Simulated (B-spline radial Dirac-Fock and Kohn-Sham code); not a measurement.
Calculated with a B-spline atomic structure program, using ΔSCF Dirac-Fock with Breit, self-energy and vacuum polarisation, finite nucleus, configuration average. Correlation energy is missing from these numbers.

**Question.** An atom or ion in its tabulated ground configuration has these computed binding energies (the last is its least bound level). Which is it?

```
level  binding energy (eV)
2p3/2              17270.7
   3s               5662.3
3d3/2               3834.7
4p1/2               1386.6
4p3/2               1155.3
   5s                429.4
   6p                106.1
```

**Answer.** U⁷⁺: Z = 92 with 85 electrons, [Xe] 4f14 5d10 6s2 6p5.

**Question.** An atom or ion in its tabulated ground configuration has these computed binding energies (the last is its least bound level). Which is it?

| level | binding energy (eV) |
| --- | --- |
| 1s | 92233.9 |
| 2s | 18111.9 |
| 2p3/2 | 15136.7 |
| 3s | 5696.3 |
| 4s | 2446.7 |
| 4p3/2 | 2151.2 |
| 4d | 1917.7 |

**Answer.** Bi³⁹⁺: Z = 83 with 44 electrons, [Kr] 4d8. The hydrogen-like estimate √(E/Ry) = 82.3 for the K level lies 0.7 below Z (screening lowers it, relativity raises it); the outermost level, at 1917.7 eV, fixes the charge.

**Question.** An atom or ion in its tabulated ground configuration has these computed binding energies (the last is its least bound level). Which is it?

```tsv
level	binding energy (eV)
K	142325.1
N1	2361.2
N2	2161.4
N4	1472.4
N7	973.9
O1	843.3
O6,7	359.5
```

**Answer.** Fm¹⁸⁺: Z = 100 with 82 electrons, [Xe] 4f14 5d10 5f2 6s2. The hydrogen-like estimate √(E/Ry) = 102.3 for the K level lies 2.3 above Z (screening lowers it, relativity raises it); the outermost level, at 359.5 eV, fixes the charge.
